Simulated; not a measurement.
Breaking the B1–I4 bond in BFHI (SMILES FBI) (multiplicity 1 held, fragments rigid). Energies count from the point at 2.136 Å.
Geometry at that point (charge 0, multiplicity 1):
```xyz
4

B     -0.2447    -1.3335     0.8064
F      0.7923    -1.7438     1.4967
H     -1.2601    -1.9458     0.8179
I     -0.0877     0.4586    -0.3457
```

R- and RO- levels are restricted; in cc, def2 and unpolarised 6-31G sets they are followed outwards from rest. Unrestricted levels (U-) break spin symmetry where that is lower. Active spaces are followed from a long bond inwards. Levels need not reach the same state.

Cores are frozen in the correlated methods. Filled d and f shells under p-block atoms count as core.

Codes used: unnamed code (Gaussian basis) for Hartree–Fock, density functionals and correlated methods. Values without a source in brackets are computed. In def2 rows elements past Kr take small-core potentials, without spin–orbit coupling.

```json
[
 {"level": "R-HF/def2-TZVPP", "energy at R = 6.836 Å (kcal/mol)": "154.29"},
 {"level": "U-B3LYP/def2-TZVPP", "energy at R = 6.836 Å (kcal/mol)": "86.91"},
 {"level": "R-MP2/def2-TZVPP", "energy at R = 6.836 Å (kcal/mol)": "105.31"},
 {"level": "U-SCS-MP2/def2-TZVPP", "energy at R = 6.836 Å (kcal/mol)": "89.18"},
 {"level": "R-CCSD(T)/def2-TZVPP", "energy at R = 6.836 Å (kcal/mol)": "46.99"},
 {"level": "CASSCF(6,4)/def2-TZVPP", "energy at R = 6.836 Å (kcal/mol)": "[?]"},
 {"level": "SC-NEVPT2 on CASSCF(6,4)/def2-TZVPP", "energy at R = 6.836 Å (kcal/mol)": "87.66"},
 {"level": "FIC-NEVPT4(SD) on CASSCF(6,4)/def2-TZVPP", "energy at R = 6.836 Å (kcal/mol)": "88.58"},
 {"level": "FIC-MRCISD+Q on CASSCF(6,4)/def2-TZVPP", "energy at R = 6.836 Å (kcal/mol)": "88.17"}
]
```

The R-CCSD(T) value lies far below the NEVPT and MRCI ones because coupled cluster on a closed-shell reference breaks down at this stretch and its curve turns over: this is a failure of the method, not the bond's true energy.

Task: Fill in the missing entries.

Result: 
- CASSCF(6,4)/def2-TZVPP, energy at R = 6.836 Å (kcal/mol): 75.15

Doubts at one or more of the structures used: a restricted determinant that unrestricted orbitals would lower (R-HF/def2-TZVPP, R-MP2/def2-TZVPP, R-CCSD(T)/def2-TZVPP); a spin-contaminated determinant (U-B3LYP/def2-TZVPP, U-SCS-MP2/def2-TZVPP); other coupled-cluster roots lie near (R-CCSD(T)/def2-TZVPP); T1 above 0.05 (R-CCSD(T)/def2-TZVPP); active orbitals that take no part (CASSCF(6,4)/def2-TZVPP, SC-NEVPT2 on CASSCF(6,4)/def2-TZVPP, FIC-NEVPT4(SD) on CASSCF(6,4)/def2-TZVPP, FIC-MRCISD+Q on CASSCF(6,4)/def2-TZVPP).

The program is a first-principles code.
